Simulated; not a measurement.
All-electron atom: Bh68+ in [Kr] 4d3. Method: Dirac Kohn-Sham, BLYP, spin-unpolarised, spherical densities, finite nucleus; open shells are shared between the two j in proportion to 2j + 1; Fermi nuclear charge, rms radius 5.97 fm (estimated from 0.836 A^(1/3) + 0.57 fm); computed with a radial shooting solver on a logarithmic mesh with Libxc functionals.

Normalised radial functions P(r) = r R(r) (large component), r in bohr:

r,3d3/2,4p1/2,4d5/2
0.0006681,0.0003,0.1068,0.0000
0.0008493,0.0005,0.1288,0.0001
0.001071,0.0008,0.1544,0.0001
0.001362,0.0013,0.1867,0.0002
0.001731,0.0022,0.2263,0.0004
0.002183,0.0036,0.2736,0.0007
0.002775,0.0060,0.3338,0.0015
0.0035,0.0099,0.4055,0.0028
0.004449,0.0169,0.4957,0.0054
0.00561,0.0284,0.5998,0.0102
0.007132,0.0488,0.7238,0.0193
0.008995,0.0823,0.8539,0.0354
0.01143,0.1405,0.9847,0.0652
0.01454,0.2372,1.0844,0.1173
0.01833,0.3865,1.1095,0.2014
0.0233,0.6242,1.0033,0.3396
0.02939,0.9583,0.7147,0.5377
0.03736,1.4241,0.1912,0.8139
0.04712,1.9688,-0.4865,1.1246
0.0599,2.5463,-1.1824,1.4077
0.07554,2.9711,-1.5421,1.4957
0.09603,3.0840,-1.2474,1.1995
0.1221,2.7405,-0.1707,0.3880
0.154,2.0334,1.2430,-0.7606
0.1957,1.1770,2.3094,-1.8623
0.2468,0.5203,2.3744,-2.2927
0.3138,0.1535,1.5851,-1.8764
0.3957,0.0298,0.6981,-1.0437
0.503,0.0030,0.1789,-0.3584
0.6344,0.0002,0.0266,-0.0752
0.8064,0.0000,0.0017,-0.0076

3d3/2: eigenvalue -9865.1 eV, 0 radial nodes, <r> = 0.109 bohr, 90 % of the charge inside 0.168 bohr. 4p1/2: eigenvalue -5941.8 eV, 2 radial nodes at r = 0.0401, 0.126 bohr, <r> = 0.225 bohr, 90 % of the charge inside 0.325 bohr. 4d5/2: eigenvalue -4812.2 eV, 1 radial node at r = 0.133 bohr, <r> = 0.251 bohr, 90 % of the charge inside 0.365 bohr.

Timing: the calculation behind this took 0.11 s of wall time on one thread (processor not recorded).
